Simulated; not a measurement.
A made-up structure of CH3B2Cl, singlet:

```
7
angstrom
Cl -1.8576 -0.7350 -1.2599
C -0.5310 -0.1461 -0.3193
B -0.1318 0.9489 0.5333
B 0.9464 -0.1571 0.3104
H 0.2281 -1.0048 -0.5222
H -3.0233 -1.1832 -0.8025
H 1.9021 -0.8621 0.2837
```

It is relaxed with PBE-D4/def2-SVP and then PBE0-D4/def2-TZVP. Atoms count as bonded within 1.22 times the sum of their covalent radii (H–H: 0.88 Å). The end point is not checked to be a true minimum.

Q: Does its bonding change? (Judge from chemistry; the calculation decides.)

A: The calculation gives: Yes. Formed: none; broken: Cl1–C2, B4–H5.

Where it ends: The first stage lowers the energy by 4.53 eV in 39 steps. It ends as a complex of CH₂B₂ ([B]1[BH][CH]1) + HCl:
```
7
angstrom
Cl -2.9216 -1.6990 -0.7723
C 0.1405 0.2868 -0.7397
B -0.2656 0.8054 0.4511
B 0.6923 -0.3582 0.6294
H 0.3757 0.0057 -1.7536
H -1.9184 -0.9414 -0.4905
H 1.4302 -1.2388 0.8990
```

Labels in which every atom is bracketed show which atoms are joined, not bond orders.

For scale, one of the runs: PBE0-D4/def2-TZVP relaxation, 148 basis functions, launched by `dft run in.yaml --threads 2 --pin off --events-out ev --progress --plain --max-ram 4352MiB`. The run took about 70 s on 2 CPU threads of an Arm Neoverse V2 (shared host).
